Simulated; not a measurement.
A set of 12 reactions (isomerisation), with CCSD(T)/CBS values in kJ/mol:

| reaction | ΔE |
| --- | --- |
| `FC1([SeH])O[SiH2]1` → `FC1O[SiH2][Se]1` | -196.4 |
| `CC1(F)C=C1` → `CC1=CC1F` | -7.3 |
| `C[C@@H]1O[C@H]1C` → `C=CCCO` | -17.9 |
| `COB(O)O` → `OBOCO` | 176.3 |
| `C#COCF` → `FC1=COC1` | -29.5 |
| `C[SiH2]SSC` → `CCSS[SiH3]` | 42.4 |
| `CC([SiH3])[TeH]` → `CC[Te][SiH3]` | -60.9 |
| `[NH2][Al]([SiH3])[CH2][SiH3]` → `C[SiH]([SiH3])[NH][AlH2]` | -31.1 |
| `FC1NCO1` → `C/N=C(/O)F` | -87.0 |
| `F[C@@H]1[O][Ge@H]1[SiH3]` → `FC1[O][GeH2][SiH2]1` | -64.4 |
| `OCCCCl` → `COCCCl` | 47.0 |
| `NCB1C=N1` → `NC1=NCB1` | 10.7 |

Isolated molecules relaxed with PBE0-D4/def2-TZVP; ΔE leaves out vibrations. CBS: MP2 limit from def2 TZ/QZ plus the TZ coupled-cluster correction, frozen cores. DFT in def2-TZVPP. def2 core potentials past Kr. For Ge, Se, Te outer-core shells are correlated without core-valence functions, which leaves a few kJ/mol of doubt a bond. Scalar relativity is left out up to krypton. One conformer a species, not always the lowest. Close contacts that the SMILES don't draw, and that count in the energies: B···N 1.81 Å in `NC1=NCB1`.

Q: Give the mean, mean absolute and largest difference (level minus CCSD(T)/CBS, kJ/mol) for: PBE-D4, r2SCAN-D4, ωB97M-V, B2PLYP, PBE, r2SCAN, PBE0, HF/def2-TZVPP, MP2/def2-TZVPP, SCS-MP2/def2-TZVPP, CCSD(T)/def2-TZVPP, MP2/def2-QZVPP, SCS-MP2/def2-QZVPP, CCSD/CBS(def2). (Estimate.)

A: the program gave:
```csv
level,mean,mean absolute,largest
PBE-D4,-1.9,11.0,-23.3
r2SCAN-D4,-0.9,7.3,16.5
ωB97M-V,0.0,3.6,-8.6
B2PLYP,-0.6,4.3,-11.3
PBE,-1.5,12.0,-22.2
r2SCAN,-0.9,7.5,17.0
PBE0,-1.8,6.9,19.4
HF/def2-TZVPP,-1.1,13.9,38.8
MP2/def2-TZVPP,-0.1,3.4,10.7
SCS-MP2/def2-TZVPP,0.1,2.9,8.2
CCSD(T)/def2-TZVPP,0.1,1.6,4.0
MP2/def2-QZVPP,-0.2,3.7,-9.4
SCS-MP2/def2-QZVPP,0.0,2.5,8.1
CCSD/CBS(def2),0.5,2.4,8.3
```

The largest T1 diagnostic in the set is 0.016, for `F[C@@H]1[O][Ge@H]1[SiH3]` (customary mark 0.02).

CCSD(T)/CBS is a level of theory with its own doubt, and the functionals carry their triple-zeta basis error, so these figures describe this set and don't rank the functionals.

Wall times of runs on species here (8 to 15 atoms): PBE-D4/def2-TZVPP single point (24 runs), 1 to 12 s each on 2 to 4 threads, plus one NVIDIA H100 GPU for 3 of the runs; B97M-V/def2-TZVPP single point (13 runs), 4.3 to 25 s each on 2 to 4 threads, plus one NVIDIA H100 GPU for one of the runs; MP2/def2-QZVPP single point (24 runs), 3.6 to 70 s each on 2 to 4 threads, plus one NVIDIA H100 GPU for 3 of the runs; CCSD(T)/def2-TZVPP single point (24 runs), 3.9 s to 7.5 min each on 2 to 4 threads, plus one NVIDIA H100 GPU for 3 of the runs. They ran on various AMD EPYC, Arm Neoverse and Intel Xeon processors (where recorded). Some hosts and some GPUs were shared with other jobs. The program was a development build.
